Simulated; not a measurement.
Reactions of Cl$_{2}$F$_{2}$H$_{2}$Si$_{2}$, SMILES `F[SiH](Cl)[SiH](F)Cl`.

Computed with an electronic-structure code on PBE0-D4/def2-TZVP structures; ΔE is electronic, products minus reactants. CCSD(T)/CBS is the MP2 limit (def2-TZVPP, def2-QZVPP) plus CCSD(T) − MP2 in def2-TZVPP, frozen cores. This one scheme is used for every species. Functionals use def2-TZVPP. For Ge outer-core shells are correlated without core-valence functions, which leaves a few kJ/mol of doubt a bond. Scalar relativity is left out up to krypton. Each species was taken in one conformer, which may not be the lowest. Close contacts that the SMILES don't draw, and that count in the energies: S···B 2.11 Å in `BCS[SiH](F)Cl`.

```
                                                                                           reaction  r2SCAN-D4 (kJ/mol)  CCSD(T)/CBS(def2) (kJ/mol)
                  `F[Si@@H](Cl)[Si@@H](F)Cl` + `BCSC[SiH3]` → `BCS[SiH](F)Cl` + `F[SiH](Cl)C[SiH3]`                -185                        -177
          `F[Si@@H](Cl)[Si@@H](F)Cl` + `[NH2][GeH2][Cl]` → `F[SiH](Cl)[NH][GeH2][Cl]` + `F[SiH2]Cl`                 -92                        -101
                    `F[Si@@H](Cl)[Si@@H](F)Cl` + `BCC[SiH3]` → `F[SiH](Cl)C[SiH3]` + `BC[SiH](F)Cl`                -122                        -122
`F[Si@@H](Cl)[Si@@H](F)Cl` + `[SiH3]O[SiH2][SiH3]` → `F[SiH](Cl)O[SiH3]` + `F[SiH](Cl)[SiH2][SiH3]`                 -63                         -62
                  `F[Si@@H](Cl)[Si@@H](F)Cl` + `[NH2][GeH3]` → `F[SiH](Cl)[NH][GeH3]` + `F[SiH2]Cl`                -102                        -110
                                             `F[Si@@H](Cl)[Si@@H](F)Cl` → `F[SiH](Cl)Cl` + `F[SiH]`                 208                         187
                                               `F[Si@@H](Cl)[Si@@H](F)Cl` → `F[Si]Cl` + `F[SiH2]Cl`                 142                         126
                                   `F[Si@@H](Cl)[Si@@H](F)Cl` + `CF` → `FC[SiH](F)Cl` + `F[SiH2]Cl`                  -1                          -3
    `F[Si@@H](Cl)[Si@@H](F)Cl` + `[SiH3]C#[C][GeH3]` → `F[SiH](Cl)C#[C][GeH3]` + `F[SiH]([SiH3])Cl`                 -19                         -18
                              `F[Si@@H](Cl)[Si@@H](F)Cl` + `BCCl` → `BC[SiH](F)Cl` + `F[SiH](Cl)Cl`                -219                        -218
```

Largest T1 diagnostic: 0.015, for `F[SiH]`.

Wall-clock times of runs on species here (3 to 14 atoms): PBE0-D4/def2-TZVPP single point (23 runs), 0.4 to 13 s each on 2 to 4 threads, plus one NVIDIA H100 GPU for one of the runs; CCSD(T)/def2-QZVPP single point (4 runs), 2.8 to 16 s each on 2 threads, plus one NVIDIA H100 GPU for 2 of the runs; PBE0-D4/def2-TZVP relaxation (23 runs), 3 s to 3.1 min each on 2 to 4 threads, plus one NVIDIA H100 GPU for 2 of the runs; CCSD(T)/def2-TZVPP single point (23 runs), 0.75 s to 11 min each on 2 to 4 threads, plus one NVIDIA H100 GPU for 2 of the runs. They ran on various AMD EPYC and Arm Neoverse processors (where recorded). Some hosts and some GPUs were shared, so the times are rough. The program was a development build.
